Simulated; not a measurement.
Removal energies from the bohrium ion Bh7+, [Rn] 5f14, by Delta-SCF beside the eigenvalue of the level emptied. Method: scalar-relativistic Kohn-Sham, LDA (Slater exchange, Perdew-Wang correlation), spin-polarised, spherical densities, finite nucleus; Fermi nuclear charge, rms radius of each element as measured or else 0.836 A^(1/3) + 0.57 fm; computed with a radial shooting solver on a logarithmic mesh with Libxc functionals. Open shells are filled with parallel spins first.

\begin{tabular}{lrrr}
removed from & final configuration & Delta-SCF (eV) & -eigenvalue (eV) \\ \hline
5f & [Rn] 5f13 & 134.36 & 123.03 \\
6p & [Hg] 5f14 6p5 & 136.04 & 127.78 \\
6s & [Xe] 4f14 5d10 5f14 6s1 6p6 & 193.50 & 183.92 \\
5d & [Xe] 4f14 5d9 5f14 6s2 6p6 & 305.12 & 292.74 \\
\end{tabular}

Time and hardware: 5 timed runs behind this needed 0.41 to 0.42 s of wall time each (median 0.41 s), on one thread (processor not recorded).
